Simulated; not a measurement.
Input (CCSD(T)/def2-QZVPPD):
A basis named .json is the Basis Set Exchange file of that set.

Input:
```yaml
crystal:
  periodic: [false, false, false]
  atoms:
    - {symbol: K, position_ang: [-0.00000000, -0.00000000, -0.70776611]}
    - {symbol: F, position_ang: [0.00000000, 0.00000000, 1.49417289]}
basis:
  gaussian:
    orbitals: def2-QZVPPD.json
total_charge: -1
magnetization: {spin_polarized: true, initial_magnetization: 1}
correlation: {method: ccsd_t, electrons: outside_noble_gas}
```

End of the output:

```
second order -8.31688104 eV of doubles, -0.00000000 eV of singles
coupled cluster: 0.93 GiB planned
cycle   1  -8.13197839 eV  change   -7.3e-1 eV  update   2.9e-2
cycle   2  -8.16093153 eV  change   -2.9e-2 eV  update   1.0e-2
cycle   3  -8.16167174 eV  change   -7.4e-4 eV  update   6.5e-3
cycle   4  -8.16048042 eV  change    1.2e-3 eV  update   2.4e-3
cycle   5  -8.16095716 eV  change   -4.8e-4 eV  update   9.6e-4
cycle   6  -8.16114670 eV  change   -1.9e-4 eV  update   4.7e-4
cycle   7  -8.16104624 eV  change    1.0e-4 eV  update   2.2e-4
cycle   8  -8.16104686 eV  change   -6.2e-7 eV  update   9.4e-5
cycle   9  -8.16106584 eV  change   -1.9e-5 eV  update   3.6e-5
cycle  10  -8.16106255 eV  change    3.3e-6 eV  update   1.4e-5
cycle  11  -8.16105562 eV  change    6.9e-6 eV  update   6.7e-6
perturbative correction -0.26619148 eV, -0.0097823565 hartree
Total energy: -19021.00550342 eV, -699.0090593502 hartree
```

This state (charge -1, doublet) is run at the relaxed geometry of the species with charge 0 and multiplicity 1.
